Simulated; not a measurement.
Ionisation ladder of actinium, from Ac XXIII to Ac XLIV. Each ion is in the ground configuration listed by NIST, and IE = E(next ion) - E(this ion). All-electron calculation, Dirac Kohn-Sham, relativistic LDA (MacDonald-Vosko exchange, VWN5 correlation), spin-unpolarised, spherical densities, finite nucleus; open shells fill j = l - 1/2 first; Fermi nuclear charge, rms radius 5.6697 fm. Program: a radial shooting solver on a logarithmic mesh with Libxc functionals.

Ac XXIII: configuration [Kr] 4d10 4f14 5s2 5p5; E (hartree) -25520.7531; IE, Delta-SCF (eV) 622.01; -e(HOMO) (eV) 606.91; HOMO 5p3/2; <r> HOMO (bohr) 0.753; IE, NIST (eV) 640; kind theory; error (eV) -18.0
Ac XXIV: configuration [Kr] 4d10 4f14 5s2 5p4; E (hartree) -25497.8946; IE, Delta-SCF (eV) 652.38; -e(HOMO) (eV) 637.15; HOMO 5p3/2; <r> HOMO (bohr) 0.746; IE, NIST (eV) 670; kind theory; error (eV) -17.6
Ac XXV: configuration [Kr] 4d10 4f14 5s2 5p3; E (hartree) -25473.9201; IE, Delta-SCF (eV) 682.98; -e(HOMO) (eV) 667.65; HOMO 5p3/2; <r> HOMO (bohr) 0.740; IE, NIST (eV) 710; kind theory; error (eV) -27.0
Ac XXVI: configuration [Kr] 4d10 4f14 5s2 5p2; E (hartree) -25448.8208; IE, Delta-SCF (eV) 771.01; -e(HOMO) (eV) 754.34; HOMO 5p1/2; <r> HOMO (bohr) 0.681; IE, NIST (eV) 780; kind theory; error (eV) -9.0
Ac XXVII: configuration [Kr] 4d10 4f14 5s2 5p1; E (hartree) -25420.4867; IE, Delta-SCF (eV) 804.49; -e(HOMO) (eV) 787.72; HOMO 5p1/2; <r> HOMO (bohr) 0.676; IE, NIST (eV) 820; kind theory; error (eV) -15.5
Ac XXVIII: configuration [Kr] 4d10 4f14 5s2; E (hartree) -25390.9221; IE, Delta-SCF (eV) 898.67; -e(HOMO) (eV) 881.43; HOMO 5s1/2; <r> HOMO (bohr) 0.656; IE, NIST (eV) 920; kind theory; error (eV) -21.3
Ac XXIX: configuration [Kr] 4d10 4f14 5s1; E (hartree) -25357.8966; IE, Delta-SCF (eV) 933.12; -e(HOMO) (eV) 915.91; HOMO 5s1/2; <r> HOMO (bohr) 0.651; IE, NIST (eV) 950; kind theory; error (eV) -16.9
Ac XXX: configuration [Kr] 4d10 4f14; E (hartree) -25323.6050; IE, Delta-SCF (eV) 1087.2; -e(HOMO) (eV) 1057.9; HOMO 4f7/2; <r> HOMO (bohr) 0.363; IE, NIST (eV) 1030; kind theory; error (eV) +57.2
Ac XXXI: configuration [Kr] 4d10 4f13; E (hartree) -25283.6528; IE, Delta-SCF (eV) 1146.3; -e(HOMO) (eV) 1116.6; HOMO 4f7/2; <r> HOMO (bohr) 0.359; IE, NIST (eV) 1100; kind theory; error (eV) +46.3
Ac XXXII: configuration [Kr] 4d10 4f12; E (hartree) -25241.5256; IE, Delta-SCF (eV) 1206.7; -e(HOMO) (eV) 1176.3; HOMO 4f7/2; <r> HOMO (bohr) 0.354; IE, NIST (eV) 1170; kind theory; error (eV) +36.7
Ac XXXIII: configuration [Kr] 4d10 4f11; E (hartree) -25197.1819; IE, Delta-SCF (eV) 1268.1; -e(HOMO) (eV) 1237.2; HOMO 4f7/2; <r> HOMO (bohr) 0.350; IE, NIST (eV) 1240; kind theory; error (eV) +28.1
Ac XXXIV: configuration [Kr] 4d10 4f10; E (hartree) -25150.5809; IE, Delta-SCF (eV) 1330.6; -e(HOMO) (eV) 1299.2; HOMO 4f7/2; <r> HOMO (bohr) 0.346; IE, NIST (eV) 1310; kind theory; error (eV) +20.6
Ac XXXV: configuration [Kr] 4d10 4f9; E (hartree) -25101.6823; IE, Delta-SCF (eV) 1394.2; -e(HOMO) (eV) 1362.2; HOMO 4f7/2; <r> HOMO (bohr) 0.343; IE, NIST (eV) 1380; kind theory; error (eV) +14.2
Ac XXXVI: configuration [Kr] 4d10 4f8; E (hartree) -25050.4461; IE, Delta-SCF (eV) 1458.9; -e(HOMO) (eV) 1426.4; HOMO 4f7/2; <r> HOMO (bohr) 0.339; IE, NIST (eV) 1460; kind theory; error (eV) -1.1
Ac XXXVII: configuration [Kr] 4d10 4f7; E (hartree) -24996.8328; IE, Delta-SCF (eV) 1524.6; -e(HOMO) (eV) 1491.6; HOMO 4f7/2; <r> HOMO (bohr) 0.335; IE, NIST (eV) 1530; kind theory; error (eV) -5.4
Ac XXXVIII: configuration [Kr] 4d10 4f6; E (hartree) -24940.8032; IE, Delta-SCF (eV) 1603.7; -e(HOMO) (eV) 1569.8; HOMO 4f5/2; <r> HOMO (bohr) 0.328; IE, NIST (eV) 1610; kind theory; error (eV) -6.3
Ac XXXIX: configuration [Kr] 4d10 4f5; E (hartree) -24881.8695; IE, Delta-SCF (eV) 1672.1; -e(HOMO) (eV) 1637.7; HOMO 4f5/2; <r> HOMO (bohr) 0.325; IE, NIST (eV) 1680; kind theory; error (eV) -7.9
Ac XL: configuration [Kr] 4d10 4f4; E (hartree) -24820.4196; IE, Delta-SCF (eV) 1741.7; -e(HOMO) (eV) 1706.7; HOMO 4f5/2; <r> HOMO (bohr) 0.321; IE, NIST (eV) 1750; kind theory; error (eV) -8.3
Ac XLI: configuration [Kr] 4d10 4f3; E (hartree) -24756.4149; IE, Delta-SCF (eV) 1812.2; -e(HOMO) (eV) 1776.8; HOMO 4f5/2; <r> HOMO (bohr) 0.318; IE, NIST (eV) 1820; kind theory; error (eV) -7.8
Ac XLII: configuration [Kr] 4d10 4f2; E (hartree) -24689.8171; IE, Delta-SCF (eV) 1883.8; -e(HOMO) (eV) 1847.8; HOMO 4f5/2; <r> HOMO (bohr) 0.315; IE, NIST (eV) 1900; kind theory; error (eV) -16.2
Ac XLIII: configuration [Kr] 4d10 4f1; E (hartree) -24620.5882; IE, Delta-SCF (eV) 1956.4; -e(HOMO) (eV) 1920.0; HOMO 4f5/2; <r> HOMO (bohr) 0.312; IE, NIST (eV) 1970; kind theory; error (eV) -13.6
Ac XLIV: configuration [Kr] 4d10; E (hartree) -24548.6906; IE, Delta-SCF (eV) 2296.9; -e(HOMO) (eV) 2263.2; HOMO 4d5/2; <r> HOMO (bohr) 0.338; IE, NIST (eV) 2298; kind theory; error (eV) -1.1

Reference values: NIST Atomic Spectra Database (exp. = measured, semi-emp. = semi-empirical, theory = theoretical value adopted there). The ionisation energy per charge of the ion left behind rises most, in proportion, at Ac XLIV ([Kr] 4d10), from 45.498 to 52.203 eV. Spin polarisation and multiplet splitting are left out, so open shells lie too high by an amount that depends on their filling.

Beside tabulated values, note that spin-unpolarised runs miss the spin-polarisation part of the exchange energy of open shells.

Run times: 23 timed runs behind this took 0.08 to 0.13 s of wall time each (median 0.11 s), on one thread (processor not recorded).
